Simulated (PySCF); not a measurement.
## Partial charges of `CCCP(CC)CC`

Compound: C7H17P.
Cartesian coordinates in Å at the GFN2-xTB level; atoms count from 1:
```
atom  x, y, z in Å
C1    -3.2694   -1.2790   -0.4036
C2    -2.1542   -0.6386    0.4144
C3    -0.8154   -0.6976   -0.3135
P4     0.5800   -0.0321    0.7307
C5     1.9553   -0.2334   -0.5163
C6     2.4472   -1.6715   -0.6017
C7     0.2588    1.7875    0.4603
C8     1.2908    2.6645    1.1558
H9    -3.0472   -2.3261   -0.5991
H10   -3.3845   -0.7688   -1.3581
H11   -4.2150   -1.2231    0.1310
H12   -2.4144    0.4011    0.6234
H13   -2.0611   -1.1534    1.3733
H14   -0.5792   -1.7418   -0.5367
H15   -0.8670   -0.1493   -1.2596
H16    1.6186    0.1188   -1.4961
H17    2.7780    0.4068   -0.1876
H18    2.7511   -2.0254    0.3811
H19    3.3006   -1.7440   -1.2737
H20    1.6657   -2.3301   -0.9738
H21   -0.7295    2.0012    0.8755
H22    0.2315    2.0007   -0.6128
H23    1.0306    3.7164    1.0503
H24    2.2806    2.5161    0.7301
H25    1.3371    2.4254    2.2161
```

Density: PBE0/pcSseg-1 (PySCF); schemes: Mulliken, IAO, Hirshfeld and ESP-fitted. Isolated species at its GFN2-xTB geometry (one conformer only).

Question: Give the atomic charges in each scheme.

Answer: In e; atoms taken as equivalent share a row and are averaged (×n: the atom named and its like, n in all):

| atom | environment | Mulliken | IAO | Hirshfeld | ESP-fitted |
| --- | --- | --- | --- | --- | --- |
| C1 | methyl carbon | -0.257 | -0.415 | -0.117 | -0.482 |
| C2 | chain CH2 carbon | -0.266 | -0.243 | -0.069 | +0.218 |
| C3 | sp3 carbon bound to phosphorus | -0.458 | -0.429 | -0.113 | -0.179 |
| P4 | phosphine phosphorus | +0.323 | +0.462 | +0.150 | -0.407 |
| C5/C7 | sp3 carbon bound to phosphorus | -0.477 | -0.426 | -0.112 | +0.131 |
| C6/C8 | methyl carbon | -0.258 | -0.413 | -0.122 | -0.351 |
| H9/H10/H11 | methyl hydrogen | +0.109 | +0.137 | +0.039 | +0.112 |
| H12/H13 | methylene hydrogen | +0.126 | +0.131 | +0.033 | +0.010 |
| H14/H15 | methylene hydrogen | +0.138 | +0.130 | +0.034 | +0.104 |
| H16/H17/H21/H22 | methylene hydrogen | +0.141 | +0.133 | +0.035 | +0.036 |
| H18 (×6) | methyl hydrogen | +0.118 | +0.140 | +0.038 | +0.097 |

Mean size of the charges over all atoms: IAO 0.221 e, Mulliken 0.196 e, ESP-fitted 0.142 e, Hirshfeld 0.061 e. Each set sums to the total charge, 0, to within 0.001 e. The Hirshfeld scheme divides the density at each point in proportion to the densities of the neutral, spherically averaged free atoms.

Some averages cover members that differ in this geometry: C5/C7, ESP-fitted +0.096 to +0.167; H16/H17/H21/H22, ESP-fitted +0.002 to +0.065; H18 (×6), ESP-fitted +0.068 to +0.123; H14/H15, ESP-fitted +0.079 to +0.130 e.

Lowest charge. The schemes don't all agree: Mulliken C5/C7 (-0.477); IAO C3 (-0.429); Hirshfeld C6/C8 (-0.122); ESP-fitted C1 (-0.482).

Highest charge. The schemes don't all agree: Mulliken P4 (+0.323); IAO P4 (+0.462); Hirshfeld P4 (+0.150); ESP-fitted C2 (+0.218).

Question: How many electrons does the Mulliken scheme count on C3?

Answer: Z − q = 6 − (-0.458) = 6.458.

Question: Sum the charges by element, for elements with more than one atom.

Answer: 
```tsv
element	atoms	Mulliken	IAO	Hirshfeld	ESP-fitted
C	7	-2.452	-2.765	-0.766	-0.883
H	17	+2.129	+2.304	+0.616	+1.290
```

Question: How closely do the schemes follow one another over all atoms?

Answer: Correlation coefficient and root-mean-square difference: IAO with Hirshfeld 1.00, 0.185 e; Mulliken with IAO 0.97, 0.065 e; Mulliken with Hirshfeld 0.95, 0.161 e; IAO with ESP-fitted 0.32, 0.265 e; Hirshfeld with ESP-fitted 0.31, 0.180 e; Mulliken with ESP-fitted 0.21, 0.263 e.

Cost: the PBE0/pcSseg-1 NMR shielding run behind this (25 atoms in its input) took 2 min on one thread (processor not recorded).
